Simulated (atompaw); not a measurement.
**PBE PAW (atompaw) dataset for Mg, scalar-relativistic all-electron reference.**

Input for atompaw 4.2.0.5:

```
Mg 12
GGA-PBE scalarrelativistic loggrid 1500 logderivrange -8 5 326
3 3 0 0 0 0
3 1 0
0 0 0
c
v
v
v
v
2
1.45 1.45 1.45 0.90
n
n
y
0.25
n
bloechl gaussian
bessel
PWSCFOUT
UPFDX 0.0125d0 UPFXMIN -7.d0 UPFZMESH 12.d0
END
```

Command:

```bash
atompaw < Mg.input > Mg.log
```

Resulting log (summary file):

```
Completed calculations for Mg (AE)

 Exchange-correlation type: GGA, Perdew-Burke-Ernzerhof

 Radial integration grid is logarithmic
 r0 =   6.5145318E-04 h =   7.8174382E-03   n =      1500 rmax =   8.0000000E+01

 Scalar relativistic calculation

 AEatom converged in  30 iterations
   nz     =  12.00
   delta  =       7.388597096306E-17

 All Electron Orbital energies:
  n  l      occupancy      energy
  1  0      2.0000000E+00 -9.2582622E+01
  2  0      2.0000000E+00 -5.8685342E+00
  3  0      2.0000000E+00 -3.4584762E-01
  2  1      6.0000000E+00 -3.4260501E+00
  3  1      0.0000000E+00 -9.7748524E-02

 Total energy
   Total                    :     -400.55967228090151

 ---
 Completed calculations for Mg (SC)

 Exchange-correlation type: GGA, Perdew-Burke-Ernzerhof

 Radial integration grid is logarithmic
 r0 =   6.5145318E-04 h =   7.8174382E-03   n =      1500 rmax =   8.0000000E+01

 Scalar relativistic calculation

 SCatom converged in   1 iterations
   nz     =  12.00
   delta  =       7.014145962307E-19

 Valence Electron Orbital energies:
  n  l      occupancy      energy
   2  0      2.0000000E+00 -5.8685342E+00
   3  0      2.0000000E+00 -3.4584762E-01
   2  1      6.0000000E+00 -3.4260501E+00
   3  1      0.0000000E+00 -9.7748525E-02

 Total energy
   Total                    :     -400.55967228101724
   Valence                  :     -141.28921142838428

 PAW parameters:
       lmax =            2
         rc =    1.4495304516751477
        irc =          987
   rc_shape =    1.4495304516751477
    rc_vloc =    1.4495304516751477
    rc_core =   0.89951577146663542
   Vloc: truncated form - Vps(r)=A.sin(qr)/r for r<rc
   Projector type: Bloechl + Gram-Schmidt ortho.
   Gaussian compensation charge shape with gausstol =   1.0000E-04

 Number of basis functions     5
 No.   n  nodes  l      Energy         Cp coeff         Occ
  1    2    1    0   -0.5868534E+01  0.1214848E+02  0.2000000E+01
  2    3    2    0   -0.3458476E+00  0.1106677E+02  0.2000000E+01
  3    2    0    1   -0.3426050E+01  0.2239644E+02  0.6000000E+01
  4    3    1    1   -0.9774853E-01  0.2890540E+02  0.0000000E+00
  5  999    0    2    0.2500000E+00  0.9858051E+01  0.0000000E+00

 Eigenvalues of overlap operator (in the basis of projectors):
    1        1.05790740E+00
    2        4.23614893E+00
    3        1.17643707E+01
    4        1.21381377E+01
    5        9.24890743E+01

 Orbital leakage outside PAW augmentation regions
   orb  is_core?  %out_of_sphere
   1 0    T           0.00
   2 0    F           2.46
   3 0    F          95.06
   2 1    F           4.14
   3 1    F          98.28

 Summary of PAW energies
   Total valence energy     :   -141.28835643569710
   Smooth energy            :     63.93264813819927
   One center               :   -205.22100457389638
   Smooth kinetic           :     34.85648770089978
   Vloc energy              :     21.92662323803537
   Smooth exch-corr         :     -8.91278082216788
   One-center xc            :    -23.76107459406436
```

The run took about 1.6 s on one core of a shared server CPU.
